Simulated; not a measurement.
`FC(F)/C=C\C(F)F`. The species carries charge 0 and has multiplicity 1.

Z-matrix (Å, degrees):
```
C
F 1 1.360
C 1 1.498 2 110.8
F 1 1.356 2 107.4 3 -119.1
H 1 1.094 2 107.6 3 124.8
C 3 1.324 1 125.2 2 48.4
H 3 1.084 1 114.7 2 -132.0
C 6 1.498 3 125.2 1 0.4
H 6 1.084 3 120.1 1 -179.2
F 8 1.360 6 110.8 3 48.7
F 8 1.356 6 109.2 3 166.7
H 8 1.094 6 113.7 3 -72.6
```

(1) What are the harmonic wavenumbers in cm⁻¹ at PBE0-D4/def2-TZVP (finite differences of forces, unscaled)? (An estimate is asked.)

(2) Is this a minimum?

(3) Give the ideal-gas thermochemistry at 298.15 K and 1 bar (rigid rotor, harmonic oscillator; point group C2, symmetry number 2).

(4) And at 400, 500, 600, 800 and 1000 K?

(5) Rotational constants (cm⁻¹)?

Answers

(1) The program gave: 29, 62, 122, 261, 281, 351, 478, 515, 536, 680, 702, 780, 966, 1008, 1026, 1093, 1131, 1155, 1156, 1236, 1341, 1373, 1379, 1394, 1438, 1759, 3090, 3091, 3196, 3214.

(2) Yes, all 30 modes are real.

(3) Zero-point energy 208.4 kJ/mol; H(298) − E = 231.1 kJ/mol; entropy 371.2 J/(mol·K), of which translation 169.4, rotation 113.6, vibration 88.3; G(298) − E = 120.5 kJ/mol. Modes under 100 cm⁻¹ are hindered rotations or soft bends, so the harmonic entropy is rough.

(4) 
```tsv
T (K)	H − E (kJ/mol)	S (J/mol/K)	G − E (kJ/mol)
400	244.4	409.3	80.7
500	259.9	443.7	38.0
600	277.3	475.5	-8.0
800	316.7	532.0	-108.8
1000	360.4	580.6	-220.2
```

(5) 0.1582, 0.03666, 0.03301.

Wall-clock times of runs on this molecule (12 atoms): PBE0-D4/def2-TZVP relaxation, 38 s; PBE0-D4/def2-TZVP vibrational analysis, 5 min. They ran on 4 threads of Arm Neoverse V2. The hosts were shared with other jobs. The program was a development build.
